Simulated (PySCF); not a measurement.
C5H6O2. Atoms are numbered in the order given.

```xyz
13

O      2.6938     0.6447    -0.7778
C      1.9267    -0.1212    -0.2637
C      0.9525     0.2433     0.8372
C     -0.4419    -0.0297     0.4187
C     -1.4201    -0.9211     0.6621
O     -2.3622    -0.4505    -0.2129
C     -1.3971     0.5695    -0.5842
H      1.8576    -1.1915    -0.5950
H      1.1920    -0.3758     1.7191
H      1.1152     1.3006     1.1005
H     -1.6176    -1.7906     1.2941
H     -1.7892     1.5749    -0.3650
H     -1.1309     0.4841    -1.6495
```
Charge 0, spin multiplicity 1.

The structure is a stationary point at PBE0-D3(BJ)/def2-SVP. This is a generated structure with no PubChem entry under its InChIKey; it may be hypothetical. Other conformers were not sampled.

Computed with B3LYP/pcSseg-1 (PySCF).

GIAO shieldings, no solvent; atoms listed in one row are averaged. δ = σ(ref) − σ: ¹⁷O against H2O (σ = 333.8 ppm); ¹³C against TMS (σ = 181.3 ppm); ¹H against TMS (σ = 31.68 ppm), references at their B3LYP-D3(BJ)/def2-TZVP geometries, non-relativistic.

Computed chemical shifts:
```csv
nucleus,atoms,count,δ (ppm)
¹⁷O,O1,1,700.9
¹⁷O,O6,1,170.5
¹³C,C2,1,201.7
¹³C,C5,1,165.7
¹³C,C4,1,117.5
¹³C,C7,1,85.4
¹³C,C3,1,47.4
¹H,H8,1,9.68
¹H,H11,1,7.21
¹H,"H12, H13",2,5.37
¹H,H9,1,3.30
¹H,H10,1,3.10
```
